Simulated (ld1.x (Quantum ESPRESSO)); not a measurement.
PBE RRKJ dataset for Au, non-relativistic all-electron reference.

* Element: Au
* Generator: ld1.x (Quantum ESPRESSO) 7.5
* Type: norm-conserving RRKJ (Kleinman–Bylander form)
* Functional: PBE
* Relativity: non-relativistic
* Frozen core: [Xe] 4f14
* Valence charge: 11
* Reference configuration: 5d10 6s1 6p0
* Partial waves: 6s (bound): rc 2.80 bohr; 6p (bound, empty): rc 2.85 bohr; 5d (bound): rc 1.20 bohr
* Local potential: all-electron potential smoothed inside 0.95 bohr (lloc = -2)
* Core correction: none
* rho0: 0.001

Is a potential produced?

No. ld1.x (Quantum ESPRESSO) 7.5 stopped with "compute_phi: phi has nodes before r_c": the RRKJ expansion in Bessel functions gave a pseudo-wave with a node inside its radius. Before that it printed "This function has    1 nodes for 0 < r <    2.874".

The calculation behind this lasted 0.11 s of wall time on one thread (processor not recorded).
